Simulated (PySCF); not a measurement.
## Removing the step error of a finite difference

System: CH4BrGaO (SMILES [CH3][Ga]([OH])[Br]), singlet, geometry from GFN2-xTB (such geometries of metal compounds can be far from the true shape), atoms displaced at random by about 0.03 Å a coordinate. Level: HF/STO-3G, gradient (PySCF). Sums are taken with unrounded values, so a last digit can differ.

Central differences of the energy along x of atom 3 gave a gradient component of -0.038007 Eh/bohr at step 0.05 and -0.041754 Eh/bohr at step 0.2 (atomic units).

Q: Extrapolate to zero step.

A: The leading error of a symmetric difference goes as h², so A(h) = A0 + c h². Then c = (-0.041754 - (-0.038007))/(0.2² - 0.05²) = -0.0999 (atomic units) and A0 = -0.038007 - c × 0.05² = -0.037757 Eh/bohr. The analytic value from the same program and level is -0.037759 Eh/bohr: the smaller step missed it by -0.000248, the extrapolation by 0.000002.
